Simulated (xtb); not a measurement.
xtb input (GFN1-xTB):

```bash
xtb mol.xyz --gfn 1 --sp --chrg -1 --uhf 0
```
mol.xyz:
```
7

Si     2.34761147    -0.10348747     0.75809468
Si     0.13725096    -0.01916025     0.01919911
Cl    -0.48938209    -0.85754428    -1.84265777
Cl    -1.23811529    -0.93049147     1.36230491
Cl    -0.62344706     1.96073402    -0.14647309
H      2.38052178    -1.58998005     0.39867632
H      2.79745959     0.37117749    -0.62474830
```

From its output:

```
[ERROR] Program stopped due to fatal error
-3- Single point calculation terminated
-2- xtb_calculator_singlepoint: Electronic structure method terminated
-1- scf: Self consistent charge iterator did not converge
########################################################################
```

The run did not converge; its last values are not results.
